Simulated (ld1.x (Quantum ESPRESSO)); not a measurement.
## Pseudopotential generation for neptunium: ultrasoft, PBE, scalar-relativistic.

The input file (ld1.x (Quantum ESPRESSO) 7.5):

```
&input
   title='Np', zed=93., rel=1, dft='PBE', iswitch=3,
   config='[Rn] 5f4 6d1 7s2 7p0',
   nld=4, rlderiv=3.40, eminld=-6.0, emaxld=5.0, deld=0.02
 /
 &inputp
   pseudotype=3, tm=.true., lloc=-1, rcloc=2.95,
   nlcc=.true., rcore=0.60,
   which_augfun='PSQ', rmatch_augfun=0.50,
   file_pseudopw='Np.UPF', file_wfcaegen='ae.wfc', file_wfcncgen='nc.wfc', file_beta='beta', file_chi='chi', file_wfcusgen='us.wfc'
 /
8
6S  1  0   2.00   0.00  0.50  0.60  0.0
7S  2  0   2.00   0.00  0.50  0.60  0.0
6P  2  1   6.00   0.00  2.55  3.15  0.0
7P  3  1   0.00   0.00  2.55  3.15  0.0
6D  3  2   1.00   0.00  2.35  2.65  0.0
6D  3  2   0.00   0.45  2.35  2.65  0.0
5F  4  3   4.00   0.00  0.90  1.20  0.0
5F  4  3   0.00   0.05  0.90  1.20  0.0
 &test
   configts(1)='5f4 6s2 6p6 6d1 7s2 7p0'
 /
```

Command:

```bash
ld1.x < Np.in > Np.out
```

Resulting log (shortened: banner, matrices, multipoles, cross overlaps and the repeated all-electron block are left out):

```
[... start of the log left out ...]
     s(6P/6P) =  1.000000  <r> =   1.7809  <r2> =    3.5731  r(max) =   1.5760
     s(5F/5F) =  1.000000  <r> =   1.4110  <r2> =    2.5062  r(max) =   1.0176
     s(6D/6D) =  1.000000  <r> =   3.2514  <r2> =   12.7934  r(max) =   2.3511
     s(7S/7S) =  1.000000  <r> =   3.9993  <r2> =   18.1107  r(max) =   3.4209
     s(7P/7P) =  1.000000  <r> =   6.0804  <r2> =   42.5992  r(max) =   4.9155

     ------------------------ End of All-electron run ------------------------

     --------------------- Generating US pseudopotential ---------------------

      Generating local potential from pseudized AE potential:
      Matching radius rcloc =   2.9500

      Local pseudo, rcloc= 2.981 Estimated cut-off energy=     2.80 Ry

      Computing core charge for nlcc:

       r > 0.60 : true rho core
       r < 0.60 : rho core = a sin(br)/r    a=  77.29  b=   3.59

      Integrated core pseudo-charge :  27.71
      Wfc-us  6S rcutus= 0.602  Estimated cut-off energy=   146.51 Ry
      Wfc-us  7S rcutus= 0.602  Estimated cut-off energy=   151.53 Ry
      Wfc-us  6P rcutus= 3.134  Estimated cut-off energy=     8.94 Ry
      Wfc-us  7P rcutus= 3.134  Estimated cut-off energy=    16.66 Ry
      Wfc-us  6D rcutus= 2.631  Estimated cut-off energy=    16.20 Ry
      Wfc-us  6D rcutus= 2.631  Estimated cut-off energy=    17.77 Ry
      Wfc-us  5F rcutus= 1.212  Estimated cut-off energy=   105.11 Ry
      Wfc-us  5F rcutus= 1.212  Estimated cut-off energy=   106.03 Ry

 %%%%%%%%%%%%%%%%%%%%%%%%%%%%%%%%%%%%%%%%%%%%%%%%%%%%%%%%%%%%%%%%%%%%%%%%%%%%%%
     Error in routine find_q (1):
     too many iterations
 %%%%%%%%%%%%%%%%%%%%%%%%%%%%%%%%%%%%%%%%%%%%%%%%%%%%%%%%%%%%%%%%%%%%%%%%%%%%%%

     stopping ...
```

The run stopped because no Bessel wave vectors were found that match the logarithmic derivative at the chosen radius.

The run took about 0.17 s on one core of a shared server CPU.
